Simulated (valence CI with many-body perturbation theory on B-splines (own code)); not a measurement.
**Which ion has this spectrum?**

A relativistic CI+MBPT calculation for an atom or ion with 73 electrons gives these levels (eV):

| J | Parity | E | g |
| --- | --- | --- | --- |
| 5/2 | even | 0.000 | 1.24 |
| 5/2 | even | 34.997 | 1.33 |
| 7/2 | even | 38.684 | 1.18 |
| 3/2 | even | 39.198 | 1.12 |
| 11/2 | even | 39.627 | 1.10 |
| 9/2 | even | 41.085 | 1.13 |
| 5/2 | even | 42.217 | 1.12 |
| 7/2 | even | 43.513 | 1.06 |
| 1/2 | even | 43.556 | 1.72 |
| 3/2 | even | 49.353 | 0.81 |
| 5/2 | even | 73.258 | 1.35 |
| 7/2 | even | 76.249 | 1.21 |
| 11/2 | even | 76.859 | 1.10 |
| 9/2 | even | 77.250 | 1.15 |

The energies are calculated, and their last digits are not significant.

Problem. Which is it?
A. Fl41+
B. Cn39+
C. Mt36+
D. Rg38+

Solution. B. Cn39+, ground level (5d3/2^4 5d5/2) J=5/2.

Cost: the calculation behind this took 4.3 min of wall time on one thread of Arm Neoverse V2. The host was shared, so the time is rough.
